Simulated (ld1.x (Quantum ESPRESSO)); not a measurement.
Transferability test, PAW potential for zirconium (Zr)

Zr, PAW, made with ld1.x (Quantum ESPRESSO) 7.5 (BP86, scalar-relativistic). Core [Ar] 3d10, reference 4s2 4p6 4d2 5s2 5p0. Waves: 4s (bound): rcut 1.95, rcutus 2.15 bohr; 5s (bound): rcut 1.95, rcutus 2.15 bohr; 4p (bound): rcut 1.80, rcutus 2.30 bohr; 5p (bound, empty): rcut 1.80, rcutus 2.30 bohr; 4d (bound): rcut 2.00, rcutus 2.65 bohr; 4d channel at 1.75 Ry: rcut 2.00, rcutus 2.65 bohr. Local part: all-electron potential smoothed inside 2.35 bohr (lloc = -1). Core correction: a·sin(br)/r model core inside 1.60 bohr. Augmentation charge: BESSEL, radius 1.85 bohr.

Energies are relative to the spin-unpolarised reference configuration 4s2 4p6 4d2 5s2 5p0; without spin polarisation the order of configurations can differ from experiment.

Its overlap operator is not positive definite in a basis up to 400 Ry (lowest eigenvalue s -0.10), so the file is unfit for use: the generalised eigenproblem breaks down once the basis is large enough, and its test numbers describe a broken file.

```json
{"valence configuration": "4s2 4p6 4d2 5s1 5p0", "charge": "+1", "ΔE all-electron (eV)": "7.314", "error AE − PS (meV)": "+1.6"}
{"valence configuration": "4s2 4p6 4d2 5s0 5p0", "charge": "+2", "ΔE all-electron (eV)": "20.416", "error AE − PS (meV)": "+17"}
{"valence configuration": "4s2 4p6 4d1 5s0 5p0", "charge": "+3", "ΔE all-electron (eV)": "43.095", "error AE − PS (meV)": "+24"}
{"valence configuration": "4s2 4p6 4d2 5s1.5 5p0", "charge": "+0.5", "ΔE all-electron (eV)": "2.959", "error AE − PS (meV)": "+0.1"}
{"valence configuration": "4s2 4p5 4d2 5s2 5p0", "charge": "+1", "ΔE all-electron (eV)": "38.090", "error AE − PS (meV)": "-3.2"}
{"valence configuration": "4s2 4p6 4d3 5s1 5p0", "charge": "0", "ΔE all-electron (eV)": "1.225", "error AE − PS (meV)": "+2.1"}
{"valence configuration": "4s2 4p6 4d1 5s2 5p1", "charge": "0", "ΔE all-electron (eV)": "3.022", "error AE − PS (meV)": "+4.8"}
```

Levels in the configuration 4s2 4p6 4d1 5s0 5p0:

```json
{"level": "4s", "all-electron (eV)": "-81.633", "pseudo (eV)": "-81.640"}
{"level": "4p", "all-electron (eV)": "-59.244", "pseudo (eV)": "-59.260"}
{"level": "4d", "all-electron (eV)": "-28.227", "pseudo (eV)": "-28.229"}
```

ld1.x printed “convergence not achieved” for 6 of the counted tests; their residual had stalled under 1e-8, short of the target of 1e-14.

The ghost test of this file was not conclusive.

Cost: the run behind this took 15 s on one thread (processor not recorded).
